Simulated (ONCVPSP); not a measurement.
Pseudopotential generation for Sr: ONCV, PBE, scalar-relativistic.

ONCVPSP 4.0.1 input, shortened (lines: element, Z, core and valence counts, functional; n l f; lmax; l rc ep ncon nbas qcut; lloc lpopt rc5 dvloc0; l nproj debl; icmod fcfact rcfact), PBE, scalar-relativistic:

```
  Sr 38.00    6    4        4      upf
    1    0    2.00
    2    0    2.00
    2    1    6.00
    3    0    2.00
    3    1    6.00
    3    2   10.00
    4    0    2.00
    4    1    6.00
    5    0    1.00
    5    1    1.00
    3
    0    2.35    0.00    4    8    4.40
    1    2.40    0.00    5    8    4.90
    2    2.20    0.08    4    8    3.90
    3    2.10    0.06    4    8    4.60
    4    5    1.90    0.00
    0    3    3.50
    1    2    1.90
    2    1    1.60
    3    2    3.30
    0    0.00    0.00
```

In the d channel the program set the typed energies aside and used 0.050 Ha.

All-electron outer shells of the reference configuration (PBE, scalar-relativistic, ld1.x):

```json
{"shell": "3d", "level (eV)": "-129.37", "outermost node (bohr)": "–", "outermost maximum (bohr)": "0.38"}
{"shell": "4s", "level (eV)": "-42.22", "outermost node (bohr)": "0.59", "outermost maximum (bohr)": "1.19"}
{"shell": "4p", "level (eV)": "-24.12", "outermost node (bohr)": "0.61", "outermost maximum (bohr)": "1.33"}
{"shell": "5s", "level (eV)": "-4.18", "outermost node (bohr)": "1.64", "outermost maximum (bohr)": "3.62"}
{"shell": "5p", "level (eV)": "-1.83", "outermost node (bohr)": "1.95", "outermost maximum (bohr)": "4.77"}
```

Calculated quality:

```json
{"Cutoffs needed": "7.6 Ha and 9.1 Ha (the cutoffs (Ha) at which the residual kinetic energy of the hardest occupied pseudo-wave falls to 1 and 0.1 mHa per electron) The cutoffs count occupied waves only; projector 2 of the f channel, the hardest unoccupied one, needs 70 Ha at the loose tolerance.", "Ghost test": "no bound ghost flagged; no localised positive-energy state flagged", "Largest excitation error": "-211 meV (all-electron minus pseudo) for 4s1 4p6 5s2 5p0, out of 4 test configurations"}
```

Generation and tests took about 4 s on one core of a shared server CPU.
